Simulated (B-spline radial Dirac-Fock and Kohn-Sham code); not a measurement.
## X-ray lines that fill the 3d5/2 vacancy in Fm⁷⁺

System: fermium as Fm⁷⁺, configuration [Rn] 5f7.

Model: independent-particle rates on relativistic LDA orbitals of the hole state (multipoles up to L = 3, Coulomb Auger matrix elements, transition energies from Dirac-Fock). Program: a radial B-spline solver.

| line | multipole | energy (eV) | rate (s⁻¹) | share (%) |
| --- | --- | --- | --- | --- |
| Mζ1 | E1 | 3110.9 | 1.11e+13 | 2.54 |
| Mα2 | E1 | 3904.1 | 1.91e+13 | 4.39 |
| Mα1 | E1 | 3922.0 | 3.75e+14 | 86.0 |
| M5-O3 | E1 | 4221.7 | 2.78e+12 | 0.639 |
| M5-O6 | E1 | 4502.5 | 1.31e+12 | 0.300 |
| M5-P3 | E1 | 4502.7 | 5.99e+11 | 0.137 |
| M5-O7 | E1 | 4505.0 | 2.58e+13 | 5.91 |

The listed lines hold 100.0 % of the radiative rate. The radiative width is 0.287 eV in the length form and 0.288 eV in the velocity form; the two differ because the transition energies are not eigenvalue differences of the potential that gave the orbitals.

Values without a named source are computed, but for edge energies of neutral atoms, which are taken from tables.
